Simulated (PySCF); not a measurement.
Ranking problems on computed properties.

Species are written as SMILES; each is one conformer at its optimised geometry, gas phase, non-relativistic unless stated. Electronic properties by PySCF.

Dipoles, sizes and rotational constants follow the conformer. The torsions of the flexible species, by atom-mapped SMILES:
- `[CH3:1][C@H:2]([NH3+:3])[C:4]([F:5])([F:6])[F:7]`: C1–C2–C4–F5 61°
- `[CH2:1]=[CH:2][C:3]([CH3:4])([CH3:5])[CH3:6]`: C1–C2–C3–C4 121°
- `[CH2:1]=[CH:2]/[C:3](=[CH:4]/[F:5])[C:6]([F:7])=[C:8]([F:9])[F:10]`: C1–C2–C3–C4 172°, C2–C3–C6–F7 -48°
- `[F:1][C:2]([F:3])=[C:4]([F:5])[C@@:6]1([F:7])[C@@H:8]2[CH2:9][C@H:10]12`: C2–C4–C6–F7 -1°
- `[CH2:1]=[C:2]([CH2:3][CH3:4])[CH2:5][CH3:6]`: C1–C2–C3–C4 112°, C1–C2–C5–C6 112°

The conformers of `FC[C@@H]1C[C@H](F)CN1`, `O=[S@@]1CCCC=C1F` and `FC(F)C1=CC[Si@H](F)C1` aren't listed.

Question: Rank by smallest rotational constant, highest first (GFN2-xTB).
A. `O=C1C=C([SiH2]1)F`
B. `FC([C@H](C)[NH3+])(F)F`
C. `CC(C)(C)C=C`
D. `C=C/C(=C/F)C(F)=C(F)F`
E. `Cc1cc(F)oc(=O)c1`
F. `FC(F)=C(F)[C@@]1(F)[C@@H]2C[C@@H]21`
G. `C[C@H]1C(=O)C=C(F)C1=O`

Answer: C (2.661 GHz), B (1.927 GHz), A (1.630 GHz), G (1.017 GHz), E (0.946 GHz), D (0.798 GHz), F (0.737 GHz).

Question: Give the two extremes of that set in cm⁻¹.

Answer: `FC(F)=C(F)[C@@]1(F)[C@@H]2C[C@@H]21`: 0.0246 cm⁻¹; `C=CC(C)(C)C`: 0.0888 cm⁻¹.

Question: Rank by HOMO energy, lowest first (PBE0/def2-SVPD at GFN2-xTB geometries).
A. `C=CC(C)(C)C`
B. `O=C1C=C(F)[SiH2]1`
C. `[C@@H]1(NC[C@H](C1)F)CF`
D. `C[C@H]1C(=O)C=C(F)C1=O`
E. `C[C@H]([NH3+])C(F)(F)F`

Answer: E (-15.47 eV), D (-7.86 eV), A (-7.43 eV), B (-7.03 eV), C (-6.70 eV).

Question: By how much do the two ends of that ranking differ?

Answer: By 8.77 eV, between `FC[C@@H]1C[C@H](F)CN1` and `C[C@H]([NH3+])C(F)(F)F`.

Question: Rank by dipole moment, lowest first (PBE0/def2-SVPD at GFN2-xTB geometries).
A. `O=C1C=C(F)[SiH2]1`
B. `C=CC(C)(C)C`
C. `C1(=O)C=C(F)C([C@H]1C)=O`
D. `Cc1cc(F)oc(=O)c1`
E. `C=C(CC)CC`

Answer: B (0.37 D), E (0.54 D), C (0.71 D), A (2.26 D), D (5.26 D).

Question: By how much do the two ends of that ranking differ?

Answer: By 4.89 D, between `Cc1cc(F)oc(=O)c1` and `C=CC(C)(C)C`.

Question: Rank by lowest triplet excitation (Tamm–Dancoff), lowest first (TDA PBE0/def2-SVPD at GFN2-xTB geometries).
A. `CC(C=C)(C)C`
B. `O=C1C=C(F)[SiH2]1`
C. `CC1=CC(=O)OC(F)=C1`
D. `FC[C@@H]1C[C@H](F)CN1`
E. `[C@@]1(C(F)=C(F)F)([C@@H]2C[C@@H]21)F`
F. `C[C@H]([NH3+])C(F)(F)F`
G. `C[C@H]1C(=O)C=C(F)C1=O`

Answer: G (2.69 eV), B (2.89 eV), C (3.08 eV), E (4.33 eV), A (4.54 eV), D (5.99 eV), F (9.05 eV).

Question: By how much do the two ends of that ranking differ?

Answer: By 6.36 eV, between `C[C@H]([NH3+])C(F)(F)F` and `C[C@H]1C(=O)C=C(F)C1=O`.

Question: Rank by HOMO–LUMO gap, lowest first (PBE0/def2-SVPD at GFN2-xTB geometries).
A. `C=C(CC)CC`
B. `C=CC(C)(C)C`
C. `FC(F)C1=CC[Si@H](F)C1`
D. `FC[C@@H]1C[C@H](F)CN1`
E. `O=C1C=C(F)[SiH2]1`
F. `C[C@H]([NH3+])C(F)(F)F`
G. `O=[S@@]1CCCC=C1F`
H. `C[C@H]1C(=O)C=C(F)C1=O`

Answer: H (4.85 eV), E (5.30 eV), G (6.37 eV), D (7.35 eV), C (7.46 eV), A (7.57 eV), B (7.90 eV), F (10.38 eV).

Question: Give the two extremes of that set in kcal/mol.

Answer: `C[C@H]1C(=O)C=C(F)C1=O`: 112 kcal/mol; `C[C@H]([NH3+])C(F)(F)F`: 239 kcal/mol.

Question: Rank by static isotropic polarisability, lowest first (PBE0/def2-SVPD at GFN2-xTB geometries).
A. `C=CC(C)(C)C`
B. `Cc1cc(F)oc(c1)=O`
C. `O=[S@@]1CCCC=C1F`
D. `C[C@H]([NH3+])C(F)(F)F`
E. `FC(F)=C(F)[C@@]1(F)[C@@H]2C[C@@H]21`

Answer: D (44.8 au), E (70.0 au), A (74.0 au), B (77.8 au), C (80.1 au).

Question: By how much do the two ends of that ranking differ?

Answer: By 35.3 au, between `O=[S@@]1CCCC=C1F` and `C[C@H]([NH3+])C(F)(F)F`.

Run times: 11 timed runs behind this (inputs of 9 to 18 atoms) took 30 s to 2.8 min of wall time each (median 43 s), on one thread of various AMD EPYC, Arm Neoverse and Intel Xeon processors (where recorded). Some hosts were shared with other jobs, which can slow a run.
